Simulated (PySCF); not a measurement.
The same groups moved round the core (quinoline boryl). All species are isolated molecules in the gas phase. One relaxed conformer stands for each flexible species; it need not be the lowest. Strings in code marks are SMILES. Quantity: electronic energy of isomers of C9H8BN relative to `Bc1cnc2ccccc2c1` (H–B–C–C torsion 0°). Level 1: PBE-D3(BJ)/def2-TZVP // B3LYP-D3(BJ)/def2-SVP (PySCF). Level 2: B3LYP-D3(BJ)/def2-TZVP // B3LYP-D3(BJ)/def2-SVP (PySCF). B3LYP has the VWN-RPA correlation part, as in Gaussian.

```csv
case,level 1 (kcal/mol),level 2 (kcal/mol)
`Bc1ccc2ncccc2c1` (H–B–C–C torsion 180°),0.6,0.7
`Bc1cccc2ncccc12` (H–B–C–C torsion 0°),0.8,1.1
`Bc1ccc2cccnc2c1` (H–B–C–C torsion 180°),1.1,1.2
`Bc1cccc2cccnc12` (H–B–C–C torsion 0°),2.5,2.6
`Bc1ccnc2ccccc12` (H–B–C–C torsion 0°),3.3,withheld
`Bc1ccc2ccccc2n1` (H–B–C–N torsion 0°),4.8,4.9
```

Q: Fit level 2 = a + b·x to the 5 complete rows by least squares, with x = level 1 in kcal/mol. Give a, b and the rms residual, and predict the withheld value.

A: Means of the 5 rows: x̄ = 1.96, ȳ = 2.1 kcal/mol. Σ(x − x̄)² = 12.292 and Σ(x − x̄)(y − ȳ) = 12.06, so b = 0.981 and a = ȳ − b·x̄ = 0.18 kcal/mol. The rms residual is 0.07 kcal/mol. At x = 3.3 the line gives 3.4 kcal/mol. The run for `Bc1ccnc2ccccc12` (H–B–C–C torsion 0°) gave 3.5 kcal/mol, so the line is off by 0.1 kcal/mol, within twice the rms residual.

Codes: PySCF.
